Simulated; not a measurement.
Ligand exchange: BH(CH3)2 + Al(CH3)(SH)2 → B(CH3)2(SH) + AlH(CH3)(SH)

Gas-phase species: BH(CH3)2, singlet; Al(CH3)(SH)2, singlet; B(CH3)2(SH), singlet; AlH(CH3)(SH), singlet. The partners trade H for SH: B–H and Al–SH bonds give way to B–SH and Al–H.

Shapes, held fixed at every level: PBE0-D4/def2-TZVP. Flexible molecules stand in one conformer, not always the lowest. Programs: an electronic-structure code. Electronic energies: no zero-point or thermal term.

(1) Estimate ΔE of this reaction.

Results:

(1) The highest level, CCSD(T)/CBS estimate, gives ΔE = +23.4 kJ/mol; the levels span +20.0 to +31.3. The column of differences is taken from that level and isn't an error. No measured value is set beside it here. The CBS estimate extrapolates MP2 from def2-TZVPP and def2-QZVPP and adds CCSD(T) − MP2 in the triple-zeta set, cores frozen.

```
               level                    kind  ΔE (kJ/mol)  less CCSD(T)/CBS estimate
       HF/def2-TZVPP            Hartree–Fock        +31.3                       +7.9
  PBE0-D4/def2-TZVPP           global hybrid        +20.0                       -3.4
  wB97M-V/def2-TZVPP  range-separated hybrid        +22.1                       -1.3
  wB97X-V/def2-TZVPP  range-separated hybrid        +21.2                       -2.2
      MP2/def2-TZVPP     perturbation theory        +21.5                       -1.9
  CCSD(T)/def2-TZVPP   coupled cluster or CI        +20.5                       -2.9
CCSD(T)/CBS estimate   coupled cluster or CI        +23.4                        0.0
```

Run times: 23 timed runs behind this (inputs of 8 to 11 atoms) took 2.9 s to 2.7 min of wall time each (median 15 s), on 2 threads of AMD EPYC 7R13 (where recorded), plus one NVIDIA H100 GPU for 3 of the runs. Some hosts and some GPUs were shared with other jobs. The program was a development build.
